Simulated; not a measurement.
`C=[N][AlH][SiH3]` and `C=[N][AlH][CH2]C` differ in one atom or group.

PBE0-D4/def2-TZVP geometries, multiplicity 1. Each molecule was computed in one conformer, which needn't be the lowest.

```
                                      property  `C=[N][AlH][SiH3]`
            HOMO energy (PBE0/def2-TZVPP) / eV               -6.86
            LUMO energy (PBE0/def2-TZVPP) / eV               -1.19
           HOMO–LUMO gap (PBE/def2-TZVPP) / eV                3.47
size of the dipole moment (PBE/def2-TZVPP) / D                1.69
       HOMO–LUMO gap (ωB97M-V/def2-TZVPP) / eV                9.62
           LUMO energy (B3LYP/def2-TZVPP) / eV               -1.35
```

Task: Give the same properties after the change, and the shifts. (An estimate is asked.)

Result: the program gave:
```
                                      property  `C=[N][AlH][CH2]C`  shift
            HOMO energy (PBE0/def2-TZVPP) / eV               -6.57   0.29
            LUMO energy (PBE0/def2-TZVPP) / eV               -0.77   0.42
           HOMO–LUMO gap (PBE/def2-TZVPP) / eV                3.40  -0.07
size of the dipole moment (PBE/def2-TZVPP) / D                1.24  -0.45
       HOMO–LUMO gap (ωB97M-V/def2-TZVPP) / eV               10.07   0.45
           LUMO energy (B3LYP/def2-TZVPP) / eV               -1.02   0.33
```

With PBE0 the HOMO rises by 0.29 eV and the LUMO rises by 0.42 eV, so the gap widens by about 0.13 eV. PBE moves the HOMO by 0.32 eV and ωB97M-V by 0.28 eV. Dipoles are sizes alone; their direction can turn.

B3LYP here is the variant with VWN-RPA as its local correlation; programs differ in this.

Positive LUMOs are unbound, so they and the gaps depend on the basis.

Wall times of runs on species here (10 to 13 atoms): PBE0-D4/def2-TZVPP single point (2 runs), 2.9 to 3.1 s each; B97M-V/def2-TZVPP single point (2 runs), 9 to 10 s each; wB97M-V/def2-TZVPP single point (2 runs), 11 to 13 s each; PBE0-D4/def2-TZVP relaxation (2 runs), 26 s to 3.9 min each; PBE0-D4/def2-TZVP vibrational analysis (2 runs), 2.1 to 3.2 min each. They ran on 2 to 4 threads of Arm Neoverse V1 or Intel Xeon 6975P-C. The hosts were shared with other jobs. The program was a development build.
